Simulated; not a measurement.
Pu+, 93 electrons, occupied as [Hg] 5f6 6p(up 3, down 3) 7s1.

Calculated with a radial shooting solver on a logarithmic mesh with Libxc functionals: non-relativistic Kohn-Sham, LDA (Slater exchange, Perdew-Wang correlation), spin-polarised, spherical densities, point nucleus; open shells are filled with parallel spins first (spin-orbit coupling, left out, can overturn this in heavy ions); relativity is left out, which matters for an element this heavy.

Energy parts (eV):
part                       energy
total                  -734778.54
kinetic                 734579.45
electron-nucleus      -1743202.18
Hartree                 285836.98
exchange-correlation    -11992.79

Orbitals (lengths in bohr, moments of r in powers of bohr):
[
 {"orbital": "1s up", "occ.": "1", "eigenvalue (eV)": "-104987.5", "<1/r>": "93.40", "<r>": "0.01609"},
 {"orbital": "1s down", "occ.": "1", "eigenvalue (eV)": "-104987.5", "<1/r>": "93.40", "<r>": "0.01609"},
 {"orbital": "2s up", "occ.": "1", "eigenvalue (eV)": "-18290.34", "<1/r>": "22.17", "<r>": "0.06729"},
 {"orbital": "2s down", "occ.": "1", "eigenvalue (eV)": "-18290.25", "<1/r>": "22.17", "<r>": "0.06729"},
 {"orbital": "2p up", "occ.": "3", "eigenvalue (eV)": "-17713.23", "<1/r>": "22.22", "<r>": "0.05671"},
 {"orbital": "2p down", "occ.": "3", "eigenvalue (eV)": "-17713.17", "<1/r>": "22.22", "<r>": "0.05671"},
 {"orbital": "3s up", "occ.": "1", "eigenvalue (eV)": "-4641.528", "<1/r>": "8.743", "<r>": "0.1673"},
 {"orbital": "3s down", "occ.": "1", "eigenvalue (eV)": "-4640.720", "<1/r>": "8.743", "<r>": "0.1673"},
 {"orbital": "3p up", "occ.": "3", "eigenvalue (eV)": "-4356.975", "<1/r>": "8.712", "<r>": "0.1585"},
 {"orbital": "3p down", "occ.": "3", "eigenvalue (eV)": "-4356.224", "<1/r>": "8.712", "<r>": "0.1585"},
 {"orbital": "3d up", "occ.": "5", "eigenvalue (eV)": "-3823.618", "<1/r>": "8.667", "<r>": "0.1372"},
 {"orbital": "3d down", "occ.": "5", "eigenvalue (eV)": "-3823.041", "<1/r>": "8.667", "<r>": "0.1372"},
 {"orbital": "4s up", "occ.": "1", "eigenvalue (eV)": "-1182.906", "<1/r>": "3.973", "<r>": "0.3559"},
 {"orbital": "4s down", "occ.": "1", "eigenvalue (eV)": "-1182.453", "<1/r>": "3.973", "<r>": "0.3558"},
 {"orbital": "4p up", "occ.": "3", "eigenvalue (eV)": "-1050.606", "<1/r>": "3.900", "<r>": "0.3548"},
 {"orbital": "4p down", "occ.": "3", "eigenvalue (eV)": "-1050.134", "<1/r>": "3.900", "<r>": "0.3548"},
 {"orbital": "4d up", "occ.": "5", "eigenvalue (eV)": "-803.2042", "<1/r>": "3.754", "<r>": "0.3501"},
 {"orbital": "4d down", "occ.": "5", "eigenvalue (eV)": "-802.6782", "<1/r>": "3.754", "<r>": "0.3500"},
 {"orbital": "4f up", "occ.": "7", "eigenvalue (eV)": "-459.4517", "<1/r>": "3.525", "<r>": "0.3352"},
 {"orbital": "4f down", "occ.": "7", "eigenvalue (eV)": "-458.7305", "<1/r>": "3.526", "<r>": "0.3350"},
 {"orbital": "5s up", "occ.": "1", "eigenvalue (eV)": "-260.3392", "<1/r>": "1.857", "<r>": "0.7311"},
 {"orbital": "5s down", "occ.": "1", "eigenvalue (eV)": "-257.3992", "<1/r>": "1.862", "<r>": "0.7295"},
 {"orbital": "5p up", "occ.": "3", "eigenvalue (eV)": "-208.5015", "<1/r>": "1.767", "<r>": "0.7612"},
 {"orbital": "5p down", "occ.": "3", "eigenvalue (eV)": "-205.4233", "<1/r>": "1.773", "<r>": "0.7594"},
 {"orbital": "5d up", "occ.": "5", "eigenvalue (eV)": "-117.5940", "<1/r>": "1.564", "<r>": "0.8441"},
 {"orbital": "5d down", "occ.": "5", "eigenvalue (eV)": "-114.2521", "<1/r>": "1.570", "<r>": "0.8421"},
 {"orbital": "6s up", "occ.": "1", "eigenvalue (eV)": "-41.7633", "<1/r>": "0.7842", "<r>": "1.646"},
 {"orbital": "6s down", "occ.": "1", "eigenvalue (eV)": "-39.3173", "<1/r>": "0.7706", "<r>": "1.670"},
 {"orbital": "6p up", "occ.": "3", "eigenvalue (eV)": "-27.5247", "<1/r>": "0.6890", "<r>": "1.861"},
 {"orbital": "6p down", "occ.": "3", "eigenvalue (eV)": "-25.5139", "<1/r>": "0.6731", "<r>": "1.897"},
 {"orbital": "5f up", "occ.": "6", "eigenvalue (eV)": "-15.2457", "<1/r>": "1.071", "<r>": "1.239"},
 {"orbital": "5f down", "occ.": "0", "eigenvalue (eV)": "-12.0037", "<1/r>": "1.052", "<r>": "1.277"},
 {"orbital": "7s up", "occ.": "1", "eigenvalue (eV)": "-8.0862", "<1/r>": "0.2903", "<r>": "4.258"},
 {"orbital": "7s down", "occ.": "0", "eigenvalue (eV)": "-7.1867", "<1/r>": "0.2828", "<r>": "4.392"}
]

The highest occupied level is 7s up at -8.086 eV. The configuration is held as typed, so some empty levels lie below it. Virial ratio -V/T = 2.00027. The density falls to 0.001 e/bohr^3 at r = 4.71 bohr. Spin moment in Bohr magnetons: 7. The electron density at the nucleus is 5.992e+05 e/bohr^3.

Cost: the run behind this took 0.35 s on one thread (processor not recorded).
